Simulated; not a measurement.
Results of a calculation; reference values are marked as such.
All-electron atom: the radium ion Ra2+ in [Rn].

Code: a radial shooting solver on a logarithmic mesh with Libxc functionals. Model: scalar-relativistic Kohn-Sham, exchange-only LDA, spin-polarised, spherical densities, point nucleus.

Energy parts (eV):
part                   energy
total              -678971.25
kinetic             785607.84
electron-nucleus  -1707965.05
Hartree             254651.12
exchange            -11265.16

Orbitals (lengths in bohr, moments of r in powers of bohr):
orbital,occ.,eigenvalue (eV),<r^4>
1s,2,-104174.4,2.471e-07
2s,2,-19154.24,0.00003459
2p,6,-16139.27,0.00003027
3s,2,-4758.674,0.001227
3p,6,-3912.222,0.001422
3d,10,-3128.047,0.001093
4s,2,-1174.519,0.02556
4p,6,-897.6592,0.03499
4d,10,-602.5114,0.04495
4f,14,-283.2713,0.05770
5s,2,-253.2311,0.5044
5p,6,-170.3104,0.8466
5d,10,-80.0070,1.986
6s,2,-46.0336,14.03
6p,6,-27.4477,34.76

The highest occupied level is 6p at -27.448 eV. For comparison, the ionisation energy in NIST's Atomic Spectra Database is 31 eV (theoretical). In exact Kohn-Sham theory the highest level is minus the ionisation energy, but local and semilocal functionals leave it too shallow, through self-interaction and a potential that decays too fast; potentials with the right tail come closer.

Beside tabulated values, note that scalar-relativistic runs lack spin-orbit coupling.

The run behind this took 0.35 s of wall time on one thread (processor not recorded).
